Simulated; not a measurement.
All-electron calculation, scalar-relativistic Kohn-Sham, LDA (Slater exchange, VWN5 correlation), spin-polarised, spherical densities, finite nucleus; open shells are filled with parallel spins first (spin-orbit coupling, left out, can overturn this in heavy ions); Fermi nuclear charge, rms radius of each element as measured or else 0.836 A^(1/3) + 0.57 fm. Program: a radial shooting solver on a logarithmic mesh with Libxc functionals. Response by self-consistent Sternheimer equations with the Hartree and adiabatic LDA kernel, the relativistic mass of each level held fixed and spin-orbit coupling left out. Estimate the static dipole polarisabilities of Te6+ ([Kr] 4d10) and Te4+ ([Kr] 4d10 5s2) and the C6 coefficients of the three pairs.

Answer. alpha = 1.351 and 7.400 bohr^3; C6 = 4.167 (Te6+-Te6+), 9.917 (Te6+-Te4+), 30.70 (Te4+-Te4+) hartree bohr^6.

Run times: of two timed runs behind this, the shorter needed 0.99 s of wall time and the longer 1 s, on one thread (processor not recorded).
